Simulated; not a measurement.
Question: Spin polarisation of the 4d8 shell in the silver ion Ag3+. Start: [Kr] 4d(up 4, down 4); electrons of 4d are moved from spin down to spin up, other shells keep equal spins. All-electron calculation, non-relativistic Kohn-Sham, r2SCAN, spin-polarised, spherical densities, point nucleus; meta-GGA in the generalised Kohn-Sham scheme. Program: a radial shooting solver on a logarithmic mesh with Libxc functionals. Estimate the energy gained and the exchange splitting at a moment of 2 Bohr magnetons.

Answer: At moment 2 the spin-polarisation energy is -1.059 eV and the 4d exchange splitting 2.121 eV, that is 1.060 eV per Bohr magneton; E = -I m^2/4 would give I = 1.059 eV.

Cost: two timed runs behind this took 0.1 s of wall time each, on one thread (processor not recorded).
